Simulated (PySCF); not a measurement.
The aim was a calculation of C₃H₃, doublet, at a GFN2-xTB geometry with B3LYP/6-31G*, IEF-PCM(water) in PySCF.

The PySCF input:
```python
from pyscf import gto, scf, dft, solvent

mol = gto.Mole()
mol.atom = '''
    C     0.00140388   -0.01899720    0.10918779
    C     0.01684836   -0.22799011    1.31038999
    C    -0.01571971    0.21271738   -1.22260886
    H     0.03012627   -0.40766541    2.34308704
    H     0.89984787    0.24626573   -1.78481618
    H    -0.94516933    0.36701923   -1.74008438
'''
mol.basis = '6-31g*'
mol.spin = 1
mol.verbose = 4
mol.build()

mf = dft.UKS(mol)
mf.xc = 'b3lyp'
mf = mf.PCM()
mf.with_solvent.method = 'IEF-PCM'
mf.with_solvent.eps = 'water'
mf.kernel()
```

What the program printed (banner, timings and long lists left out):

```
level_shift factor = 0
DIIS = <class 'pyscf.scf.diis.CDIIS'>
diis_start_cycle = 1
diis_space = 8
diis_damp = 0
SCF conv_tol = 1e-09
SCF conv_tol_grad = None
SCF max_cycles = 50
direct_scf = True
direct_scf_tol = 1e-13
number electrons alpha = 11  beta = 10
XC library pyscf.dft.libxc version 7.1.2
    S. Lehtola, C. Steigemann, M. J. T. Oliveira, and M. A. L. Marques,  SoftwareX 7, 1–5 (2018)
XC functionals = b3lyp
    P. J. Stephens, F. J. Devlin, C. F. Chabalowski, and M. J. Frisch,  J. Phys. Chem. 98, 11623 (1994)
radial grids:
    Treutler-Ahlrichs [JCP 102, 346 (1995); DOI:10.1063/1.469408] (M4) radial grids

becke partition: Becke, JCP 88, 2547 (1988); DOI:10.1063/1.454033
pruning grids: <function nwchem_prune>
grids dens level: 3
symmetrized grids: False
atomic radii adjust function: <function treutler_atomic_radii_adjust>
small_rho_cutoff = 0
******** <class 'pyscf.solvent.pcm.PCM'> (In testing) ********

WARN: PCM is an experimental feature. It is still in testing.
Features and APIs may be changed in the future.

lebedev_order = 29 (302 grids per sphere)
eps = water
frozen = False
Set gradient conv threshold to 3.16228e-05
tot grids = 71784
Traceback (most recent call last):
  File "input.py", line 22, in <module>
  File "<string>", line 2, in kernel
  File "site-packages/pyscf/scf/hf.py", line 2099, in scf
  File "site-packages/pyscf/scf/hf.py", line 132, in kernel
  File "site-packages/pyscf/solvent/_attach_solvent.py", line 88, in get_veff
  File "site-packages/pyscf/solvent/ddcosmo.py", line 764, in kernel
  File "site-packages/pyscf/solvent/pcm.py", line 470, in _get_vind
  File "site-packages/pyscf/solvent/pcm.py", line 433, in build
TypeError: unsupported operand type(s) for -: 'str' and 'float'
```

### Question
Find the mistake and give the fix.

### Answer
Eps was given the solvent's name. The program stops before any SCF cycle: `TypeError: unsupported operand type(s) for -: 'str' and 'float'`. Mend: 78.3553.
```diff
 mf.with_solvent.method = 'IEF-PCM'
-mf.with_solvent.eps = 'water'
+mf.with_solvent.eps = 78.3553
 mf.kernel()
```
The mended run converges to -116.00162 Eh.
